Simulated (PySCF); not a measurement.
**Question.** Give a PBE0-D3(BJ)/def2-SVP geometry of W(CMe)F3, `C[C]#[W]([F])([F])[F]`. (Singlet state.)

**Answer.** 
```
atom  x, y, z in Å
W1    -0.0547   -0.0225   -1.6049
C2     0.0325   -0.0037    0.1296
C3     0.0858    0.0096    1.5936
H4     0.6507    0.8830    1.9589
H5    -0.9295    0.0573    2.0201
H6     0.5752   -0.9002    1.9783
F7     1.7433   -0.0723   -2.1297
F8    -0.9571    1.5701   -2.0060
F9    -1.0134   -1.5908   -1.9656
```

Any rigid rotation of these coordinates is as good. Atoms count from 1 in this order. W1 (tungsten bonded to C and 3 F) is distorted tetrahedral (angles from 103.1° to 115.1°). All 3 F–W bonds measure 1.873 to 1.874 Å.

Bonds between heavy atoms (Å): W1–C2 1.737, W1–F7 1.874, W1–F8 1.874, W1–F9 1.873, C2–C3 1.465.

Computed with PySCF 2.14.0, PBE0-D3(BJ)/def2-SVP geometry optimisation, gas phase, def2 core potentials past Kr.

Point group: C3v (tolerance 0.08 Å). No PBE0-D3(BJ)/def2-SVP frequencies stand behind this structure, so it isn't proved a minimum.

The PBE0-D3(BJ)/def2-SVP geometry optimisation behind this (9 atoms in its input) took 85 s on one thread of Arm Neoverse V2, with a peak memory of 0.46 GiB. The host was shared with other jobs.
